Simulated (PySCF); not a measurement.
I (SMILES [I+]), charge +1, triplet (all electrons, no relativity).

PySCF was given this input:
```python
from pyscf import gto, scf, dft

mol = gto.M(
    atom='''
I     0.00000000    0.00000000    0.00000000
''',
    basis='sto-3g',
    charge=1,
    spin=2,
    verbose=4,
)

mf = dft.UKS(mol)
mf.xc = 'pbe0'
mf.kernel()
```

What does this run give for the <S^2>, total energy?


| Item | Result |
|---|---|
| <S^2> | 2.000 |
| total energy | -6852.1999 Eh |

These values belong to the state on which the SCF converged, which isn't shown to be the lowest.
